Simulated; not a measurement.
A set of 12 reactions (redistribution), with CCSD(T)/CBS values in kJ/mol:

```tsv
reaction	ΔE
`C[N](C)[AlH][NH2]` + `Cl[Si]Br` → `[NH2][AlH][Br]` + `CN(C)[Si]Cl`	-84.7
`O[Si](O)(O)O` + `O[SiH2]C[SiH2]S` → `O[SiH2]C[Si](O)(O)O` + `O[SiH2]S`	-0.9
`CO[B]([AlH2])[SiH3]` + `FCBI` → `COB([SiH3])I` + `FC[BH][AlH2]`	-28.6
`B[Se]CC` + `C[SiH2][Te]B(O)O` → `B[Se][SiH2]C` + `CC[Te]B(O)O`	0.8
`C[N](C)[AlH][NH2]` + `[NH]=[V]([F])([F])[Cl]` → `C[N](C)[AlH][Cl]` + `[NH]=[V]([NH2])([F])[F]`	-41.1
`C[SiH2][NH][AlH2]` + `C[SiH2]CBr` → `[AlH2][NH][SiH2]Br` + `CC[SiH2]C`	-110.9
`N[SiH2][SiH2]CO` + `CBNC` → `CN[SiH2][SiH2]N` + `CBCO`	86.2
`C=C[SiH2][SiH3]` + `C=C(F)[SiH2][AlH2]` → `C=C[SiH2][SiH2]F` + `C=C[SiH2][AlH2]`	-194.6
`N[C@H]1N[Si@H](F)S1` + `COB(O)OC` → `N[C@@H]1N[Si@@H](O)S1` + `COB(F)OC`	19.8
`C[CH](C)[Sn][F]` + `CC(C)[SiH2]Cl` → `C[CH](C)[Sn][CH](C)C` + `F[SiH2]Cl`	3.2
`O[SiH2][CH2][GeH3]` + `F[SiH2][SiH2]Cl` → `O[SiH2][SiH2][SiH2]Cl` + `F[CH2][GeH3]`	244.7
`ClC[SiH2][GeH3]` + `NBBr` → `N[BH][GeH3]` + `ClC[SiH2]Br`	9.1
```

Program: an electronic-structure code. Geometries: PBE0-D4/def2-TZVP. ΔE: electronic, gas phase. CBS: MP2 limit from def2 TZ/QZ plus the TZ coupled-cluster correction, frozen cores. This one scheme is used for every species. DFT in def2-TZVPP. B3LYP here is the variant with VWN-RPA as its local correlation; programs differ in this. def2 core potentials past Kr. For Br, Ge, I, Se, Sn, Te, V outer-core shells are correlated without core-valence functions, which leaves a few kJ/mol of doubt a bond. Scalar relativity is left out up to krypton. Each species was taken in one conformer, which may not be the lowest. Close contacts that the SMILES don't draw, and that count in the energies: Al···F 2.14 Å in `FC[BH][AlH2]`.

Question: Give the mean, mean absolute and largest difference (level minus CCSD(T)/CBS, kJ/mol) for: r2SCAN-D4, PBE0-D4, ωB97M-V, B2PLYP, r2SCAN, B3LYP, HF/def2-TZVPP, MP2/def2-TZVPP, SCS-MP2/def2-TZVPP, CCSD/def2-TZVPP, HF/def2-QZVPP, MP2/def2-QZVPP, HF/CBS(def2), MP2/CBS(def2). (Estimate.)

Answer: Computed: 
| level | mean | mean absolute | largest |
| --- | --- | --- | --- |
| r2SCAN-D4 | 2.1 | 5.7 | -15.7 |
| PBE0-D4 | 2.0 | 7.1 | -25.4 |
| ωB97M-V | 1.5 | 3.9 | 11.2 |
| B2PLYP | 2.7 | 3.8 | 10.9 |
| r2SCAN | 2.4 | 5.8 | -15.8 |
| B3LYP | 3.6 | 6.7 | -18.0 |
| HF/def2-TZVPP | 0.4 | 5.9 | 11.0 |
| MP2/def2-TZVPP | 0.7 | 4.5 | 13.5 |
| SCS-MP2/def2-TZVPP | 1.1 | 3.5 | 11.1 |
| CCSD/def2-TZVPP | 0.7 | 2.4 | -4.9 |
| HF/def2-QZVPP | 0.7 | 6.5 | 11.6 |
| MP2/def2-QZVPP | 0.4 | 4.6 | 16.9 |
| HF/CBS(def2) | 0.7 | 6.6 | 11.6 |
| MP2/CBS(def2) | 0.0 | 4.8 | 18.1 |

The largest T1 diagnostic in the set is 0.030, for `[NH]=[V]([F])([F])[Cl]` (customary mark 0.02).

CCSD(T)/CBS is a level of theory with its own doubt, and the functionals carry their triple-zeta basis error, so these figures describe this set and don't rank the functionals.

Wall-clock times of runs on species here (3 to 21 atoms): PBE0-D4/def2-TZVPP single point (47 runs), 1.1 to 12 s each on 2 to 4 threads, plus one NVIDIA H100 GPU for 6 of the runs; wB97M-V/def2-TZVPP single point (47 runs), 3.6 to 25 s each on 2 to 4 threads, plus one NVIDIA H100 GPU for 6 of the runs; CCSD(T)/def2-QZVPP single point (4 runs), 14 to 34 s each on 2 to 4 threads, plus one NVIDIA H100 GPU for 3 of the runs; CCSD(T)/def2-TZVPP single point (47 runs), 3.4 s to 8.4 min each on 2 to 4 threads, plus one NVIDIA H100 GPU for 8 of the runs. They ran on various AMD EPYC, Arm Neoverse and Intel Xeon processors (where recorded). Some hosts and some GPUs were shared, so the times are rough. The program was a development build.
